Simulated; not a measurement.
All-electron atom: Lu+ in [Xe] 4f14 6s2. All-electron calculation, Dirac Kohn-Sham, BLYP, spin-unpolarised, spherical densities, point nucleus. Program: a radial shooting solver on a logarithmic mesh with Libxc functionals.

Radial electron density D(r) = 4 pi r^2 rho(r):

| r (bohr) | D(r) (e/bohr) |
|---|---|
| 0.0008216 | 4.804 |
| 0.0009565 | 6.112 |
| 0.001113 | 7.750 |
| 0.001296 | 9.792 |
| 0.001509 | 12.32 |
| 0.001757 | 15.42 |
| 0.002045 | 19.19 |
| 0.0024 | 23.99 |
| 0.002794 | 29.41 |
| 0.003253 | 35.72 |
| 0.003787 | 42.94 |
| 0.004408 | 50.98 |
| 0.005132 | 59.67 |
| 0.005974 | 68.70 |
| 0.006955 | 77.62 |
| 0.008097 | 85.84 |
| 0.009426 | 92.65 |
| 0.01097 | 97.38 |
| 0.01277 | 99.51 |
| 0.01487 | 98.88 |
| 0.01731 | 95.96 |
| 0.02016 | 91.94 |
| 0.02346 | 88.67 |
| 0.02754 | 88.37 |
| 0.03206 | 92.74 |
| 0.03732 | 101.8 |
| 0.04344 | 113.5 |
| 0.05058 | 123.9 |
| 0.05888 | 128.5 |
| 0.06854 | 124.7 |
| 0.0798 | 114.3 |
| 0.0929 | 103.2 |
| 0.1081 | 98.58 |
| 0.1259 | 103.5 |
| 0.1466 | 112.9 |
| 0.1706 | 116.3 |
| 0.1986 | 106.0 |
| 0.2312 | 84.66 |
| 0.2692 | 64.56 |
| 0.3159 | 56.73 |
| 0.3678 | 61.55 |
| 0.4282 | 67.57 |
| 0.4984 | 65.10 |
| 0.5803 | 53.44 |
| 0.6755 | 38.83 |
| 0.7864 | 27.14 |
| 0.9155 | 19.94 |
| 1.066 | 15.52 |
| 1.241 | 11.89 |
| 1.444 | 8.352 |
| 1.682 | 5.257 |
| 1.958 | 3.071 |
| 2.279 | 1.842 |
| 2.653 | 1.253 |
| 3.089 | 0.9327 |
| 3.625 | 0.6516 |
| 4.22 | 0.3980 |
| 4.912 | 0.1983 |
| 5.719 | 0.07767 |
| 6.657 | 0.02306 |
| 7.75 | 0.005025 |
| 9.023 | 0.0007744 |

D(r) has 4 maxima, at r = 0.0133, 0.0594, 0.165, 0.446 bohr, and minima at 0.0258, 0.107, 0.316 bohr, inside which lie 2.02, 11.09, 29.80 electrons.

The calculation behind this needed 0.27 s on one thread (processor not recorded).
